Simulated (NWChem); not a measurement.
```
                SMILES   formula  geometry optimised at
-  -------------------  --------  ---------------------
A         N[Si@H](O)OC  CH7NO2Si    PBE-D3(BJ)/def2-SVP
B    [F][Ga]([Cl])[Cl]    GaCl2F          PBE0/def2-SVP
C        O=C1O[SiH2]O1   CH2O3Si    PBE-D3(BJ)/def2-SVP
D  [CH3][Ga]([CH3])[F]   C2H6FGa    PBE-D3(BJ)/def2-SVP
```

Q: Rank by dipole moment, lowest first, as NWChem gives it at PW6B95/6-31G*. Flexible species stand in one conformer each, which need not be the lowest.

A: B (0.63 D), A (1.18 D), D (2.72 D), C (4.73 D)
